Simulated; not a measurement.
Isolated molecules relaxed with PBE0-D4/def2-TZVP; ΔE leaves out vibrations. CCSD(T)/CBS is the MP2 limit (def2-TZVPP, def2-QZVPP) plus CCSD(T) − MP2 in def2-TZVPP, frozen cores. DFT in def2-TZVPP. For Se outer-core shells are correlated without core-valence functions, which leaves a few kJ/mol of doubt a bond. Scalar relativity is left out up to krypton. One conformer a species, not always the lowest.

Reaction (redistribution): `[SeH][SiH]1BO1` + `FC1([SiH3])O[SiH2]1` → `FC1([SeH])O[SiH2]1` + `[SiH3][SiH]1BO1`

CCSD(T)/CBS gives +97.1 kJ/mol.

Problem. Another level gave +82.2 kJ/mol. Which?
A. ωB97X-V/def2-TZVPP
B. PBE-D4/def2-TZVPP
C. MP2/def2-TZVPP
D. PBE0/def2-TZVPP

Solution. B. PBE-D4 82.2, PBE0 87.5, MP2/def2-TZVPP 98.2, ωB97X-V 92.1 kJ/mol.

Largest T1 diagnostic among the species: 0.017.

In def2-TZVPP, CCSD(T) changes the Hartree–Fock value by −11.4 kJ/mol (the triples alone add −1.8 kJ/mol) and MP2 changes it by −5.3 kJ/mol. From PBE to PBE0 (25 % exact exchange), in def2-TZVPP and without D4, ΔE moves by +5.7 kJ/mol.

CCSD(T)/CBS has its own doubt, a few kJ/mol and more with outer-core shells, so smaller differences from it don't rank the levels.

Wall times of runs on species here (7 to 10 atoms): PBE-D4/def2-TZVPP single point (4 runs), 2.5 to 4.9 s each; CCSD(T)/def2-TZVPP single point (4 runs), 69 s to 2.9 min each. They ran on 2 to 4 threads of Arm Neoverse V1 or Arm Neoverse V2. The hosts were shared, so the times are rough. The program was a development build.
